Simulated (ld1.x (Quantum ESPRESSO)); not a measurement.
## An odd input for ld1.x (Quantum ESPRESSO) 7.5 (At (Z = 85))

Command:

```bash
ld1.x < At.in > At.out
```

Input:

```
&input
   title='At', zed=85., rel=1, dft='PBESOL', iswitch=3, lsd=1,
   config='[Xe] 4f14 5d10 6s2 6p5 6d-2',
   nld=3, rlderiv=2.35, eminld=-3.0, emaxld=5.0, deld=0.02
 /
 &inputp
   pseudotype=1, tm=.true., lloc=0,
   nlcc=.true.,
   file_pseudopw='At.pp', file_wfcaegen='ae.wfc', file_wfcncgen='nc.wfc'
 /
3
6P  2  1   5.00   0.00  2.15  2.15  0.0
6D  3  2  -2.00   0.25  2.15  2.15  0.0
6S  1  0   2.00   0.00  1.65  1.65  0.0
 &test
   configts(1)='6s2 6p5'
 /
```

This is an input that runs to its end, with one change: spin polarisation asked for in a generation.

How does the run end?

The program runs through. The occupied levels of the test differ from the all-electron ones by at most 0.00001 Ry (unchanged input: 0.00001 Ry).

```

      Wfc   6P  rcut= 2.133  Using Troullier-Martins method

      Wfc   6D  rcut= 2.133  Using Troullier-Martins method

     ------------------- End of pseudopotential generation -------------------

     Computing logarithmic derivative in   2.34226
     Computing logarithmic derivative in   2.34226
     Computing the partial wave expansion
       no projector for channel:   0
     R is outside the sphere for l=    1 j= 0.00
     R is outside the sphere for l=    2 j= 0.00

     ---------------------- Testing the pseudopotential ----------------------

     At
     scalar relativistic calculation

     atomic number is 85.00   valence charge is  7.00
     dft =PBESOL   lsd =0 sic =0 latt =0  beta=0.20 tr2=1.0E-14
     mesh =1285 r(mesh) = 100.21809 xmin = -7.00 dx = 0.01250

     n l     nl             e AE (Ry)        e PS (Ry)    De AE-PS (Ry)
     1 0     6S   1( 2.00)       -1.42844       -1.42845        0.00001
     2 1     6P   1( 5.00)       -0.49190       -0.49190        0.00000

     eps = 4.6E-15  iter =  8

     Etot =  -45723.986014 Ry,  -22861.993007 Ha, -622106.522073 eV
     Etotps =   -33.022338 Ry,     -16.511169 Ha,    -449.291801 eV

     Ekin =       5.832751 Ry,       2.916376 Ha,      79.358626 eV
     Encl =     -42.140844 Ry,     -21.070422 Ha,    -573.355385 eV
     Ehrt =      18.140947 Ry,       9.070473 Ha,     246.820153 eV
     Ecxc =     -15.937701 Ry,      -7.968851 Ha,    -216.843475 eV
     (Ecc =     -10.455227 Ry,      -5.227614 Ha,    -142.250614 eV)
     Epseu=       1.082509 Ry,       0.541254 Ha,      14.728280 eV

     ---------------------- End of pseudopotential test ----------------------
```

Of two timed runs behind this, the shorter took 0.41 s of wall time and the longer 1.6 s, on one thread (processor not recorded).
